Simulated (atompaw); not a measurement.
**Varying the PAW (atompaw) potential for mendelevium**

Base potential:

mendelevium (Md), PAW, made with atompaw 4.2.0.5 (LDA (PW92), scalar-relativistic). Core [Xe] 4f14 5d10 6s2, reference 5f13 6p6 6d0 7s1.5 7p0 (charge +0.5). Waves: 7s (bound): rc 3.00 bohr; 7s channel at 0.45 Ry: rc 2.80 bohr; 6p (bound): rc 2.25 bohr; 7p (bound, empty): rc 2.25 bohr; 6d (bound, empty): rc 3.00 bohr; 6d channel at 1 Ry: rc 3.00 bohr; 5f (bound): rc 0.80 bohr; 5f channel at 0.1 Ry: rc 0.80 bohr. Local part: bessel scheme, radius 2.15 bohr. Core correction: smooth core density matched at 1.65 bohr. Augmentation charge: besselshape compensation charge, radius 2.80 bohr; PAW radius 3.00 bohr; waves and projectors: custom rrkj gramschmidtortho.

Cutoffs, loose and tight: the cutoffs (Ry, on a coarse ladder) from which the occupation-weighted sum of valence levels, in a spherical-Bessel basis at the reference potential, stays within 10 and 1 mRy of its value at 400 Ry. They see the waves, projectors and local potential, not the compensation charge or the core. A dash means not determined.

A true bound ghost makes a file unfit for plane-wave use even where its test errors are small: the radial tests pick states by their node count and pass the ghost by.

```csv
change,outcome,"cutoff, loose","cutoff, tight",bound ghosts
base,generated,300 Ry,over 300 Ry,none
"all radii scaled by about 0.78 (s 2.34, p 1.76, d 2.34, f 0.62 bohr); local potential bessel scheme, radius 1.68 bohr; augmentation besselshape compensation charge, radius 2.20 bohr; PAW radius 2.34 bohr; waves and projectors: custom rrkj gramschmidtortho; core correction smooth core density matched at 1.30 bohr",failed: atompaw: The overlap operator has at least one negative eigenvalue!,–,–,–
"all radii scaled by about 0.84 (s 2.52, p 1.90, d 2.52, f 0.68 bohr); local potential bessel scheme, radius 1.82 bohr; augmentation besselshape compensation charge, radius 2.36 bohr; PAW radius 2.52 bohr; waves and projectors: custom rrkj gramschmidtortho; core correction smooth core density matched at 1.38 bohr",generated,300 Ry,over 300 Ry,s
"all radii scaled by about 0.94 (s 2.82, p 2.12, d 2.82, f 0.76 bohr); local potential bessel scheme, radius 2.02 bohr; augmentation besselshape compensation charge, radius 2.64 bohr; PAW radius 2.82 bohr; waves and projectors: custom rrkj gramschmidtortho; core correction smooth core density matched at 1.56 bohr",generated,over 300 Ry,over 300 Ry,none
"all radii scaled by about 1.11 (s 3.34, p 2.50, d 3.34, f 0.88 bohr); local potential bessel scheme, radius 2.38 bohr; augmentation besselshape compensation charge, radius 3.10 bohr; PAW radius 3.34 bohr; waves and projectors: custom rrkj gramschmidtortho; core correction smooth core density matched at 1.84 bohr",generated,260 Ry,over 300 Ry,none
"all radii scaled by about 1.18 (s 3.54, p 2.66, d 3.54, f 0.94 bohr); local potential bessel scheme, radius 2.54 bohr; augmentation besselshape compensation charge, radius 3.30 bohr; PAW radius 3.54 bohr; waves and projectors: custom rrkj gramschmidtortho; core correction smooth core density matched at 1.94 bohr",generated,230 Ry,over 300 Ry,none
"all radii scaled by about 1.27 (s 3.82, p 2.86, d 3.82, f 1.02 bohr); local potential bessel scheme, radius 2.74 bohr; augmentation besselshape compensation charge, radius 3.56 bohr; PAW radius 3.82 bohr; waves and projectors: custom rrkj gramschmidtortho; core correction smooth core density matched at 2.10 bohr",generated,200 Ry,300 Ry,none
```

Reading the sweep of the scale of all radii (base = 1) (base included, trends over the rows without a ghost): The loose cutoff falls from 300 Ry at 1 to 200 Ry at 1.27. A larger radius leaves more room for a smooth pseudo-wave, so fewer plane waves are needed; a smaller one forces it to follow the all-electron wave where it bends sharply. Bound ghosts are found at 0.84. The generation fails at 0.78.

Time and hardware: 7 timed runs behind this (1 unconverged or failed) lasted 14 to 15 s of wall time each (median 15 s), on one thread (processor not recorded).
